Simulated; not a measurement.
Species: H. Configuration: 1s1 (the NIST ground configuration).

Calculated with a radial shooting solver on a logarithmic mesh with Libxc functionals: Dirac Kohn-Sham, LDA (Slater exchange, VWN5 correlation), spin-unpolarised, spherical densities, finite nucleus; Gaussian nuclear charge, rms radius 0.8783 fm.

Energy parts (hartree):
total: -0.44568
kinetic: 0.42504
electron-nucleus: -0.92102
Hartree: 0.28283
exchange-correlation: -0.23253

Orbitals (lengths in bohr, moments of r in powers of bohr):
orbital  occ.  eigenvalue (hartree)   <1/r>  <r^4>
1s1/2       1              -0.23347  0.9210  39.15

The highest occupied level is 1s1/2 at -6.353 eV. Summed over all electrons, <r^2> = 3.816 bohr^2, which gives a Langevin (diamagnetic) susceptibility term of -3.02 x 10^-6 cm^3/mol. For comparison, the ionisation energy in NIST's Atomic Spectra Database is 13.598 eV (theoretical). In exact Kohn-Sham theory the highest level is minus the ionisation energy, but local and semilocal functionals leave it too shallow, through self-interaction and a potential that decays too fast; potentials with the right tail come closer. The electron density at the nucleus is 0.2732 e/bohr^3. The density falls to 0.001 e/bohr^3 at r = 3.03 bohr.

Run on one thread of a shared host, so times are rough (Arm Neoverse N1): 0.04 s of CPU time, 0.04 s wall, 13 iterations on 2208 mesh points.

Beside tabulated values, note that spin-unpolarised runs miss the spin-polarisation part of the exchange energy of open shells.
